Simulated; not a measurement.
Species: Ru. Configuration: [Kr] 4d7 5s1. All-electron calculation, scalar-relativistic Kohn-Sham, r2SCAN, spin-unpolarised, spherical densities, finite nucleus; meta-GGA in the generalised Kohn-Sham scheme; Fermi nuclear charge, rms radius 4.4809 fm. Program: a radial shooting solver on a logarithmic mesh with Libxc functionals.

Unscreened Slater integrals over Kohn-Sham orbitals (hartree).

| integral | value |
|---|---|
| F0(5s,5s) | 0.26677 |
| F0(5s,4d) | 0.32730 |
| G2(5s,4d) | 0.063800 |
| F0(5s,4p) | 0.34323 |
| G1(5s,4p) | 0.018342 |
| F0(5s,4s) | 0.34583 |
| G0(5s,4s) | 0.011692 |
| F0(4d,4d) | 0.54385 |
| F2(4d,4d) | 0.26213 |
| F4(4d,4d) | 0.16840 |
| F0(4d,4p) | 0.63964 |
| F2(4d,4p) | 0.30181 |
| G1(4d,4p) | 0.37258 |
| G3(4d,4p) | 0.22558 |
| F0(4d,4s) | 0.65984 |
| G2(4d,4s) | 0.26573 |
| F0(4p,4p) | 0.79618 |
| F2(4p,4p) | 0.41782 |
| F0(4p,4s) | 0.83437 |
| G1(4p,4s) | 0.56581 |
| F0(4s,4s) | 0.87923 |

Derived for the open shells (J is the average intra-shell exchange parameter used in DFT+U). 4d: Racah B = F2/49 - 5 F4/441 = 0.003440 hartree, C = 35 F4/441 = 0.01336 hartree, C/B = 3.88, F4/F2 = 0.642, J = (F2 + F4)/14 = 0.03075 hartree.

Timing: the run behind this took 0.15 s of wall time on one thread (processor not recorded).
